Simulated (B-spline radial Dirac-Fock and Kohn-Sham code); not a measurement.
## 4f5/2 photoionisation of At³⁺ near threshold

System: astatine as At³⁺ in the configuration [Xe] 4f14 5d10 6s2 6p2. The computed 4f5/2 threshold is 245.6 eV; without correlation, outer thresholds are uncertain by 1 to 2 eV. With an open shell the threshold is an average over the terms of the final ion.

The computed values come from a B-spline atomic structure program: the independent-particle Dirac-Slater model, thresholds from Dirac-Fock. Interchannel coupling and autoionising resonances are not included, so magnitudes near threshold are approximate.

```csv
kinetic energy (eV),σ (Mb),β
1.5,0.134,0.41
1.9,0.135,0.51
2.3,0.136,0.61
2.9,0.138,0.74
3.7,0.141,0.88
4.6,0.145,1.03
5.7,0.151,1.21
7.2,0.158,1.40
9.0,0.169,1.59
11.2,0.185,1.76
14.0,0.207,1.90
17.5,0.240,1.97
21.9,0.290,1.95
27.4,0.360,1.81
34.2,0.457,1.59
42.8,0.590,1.32
53.5,0.768,1.03
66.9,1.00,0.77
83.7,1.28,0.56
104.7,1.57,0.41
130.9,1.78,0.33
163.6,1.90,0.30
204.6,1.91,0.32
255.8,1.78,0.38
319.9,1.56,0.47
400.0,1.27,0.56
```

The cross section shows no minimum in this range. Its largest value, 1.91 Mb, lies 205 eV above threshold, delayed by the centrifugal barrier of the l+1 channel. β ranges from 0.30 (at 163.6 eV) to 1.97.
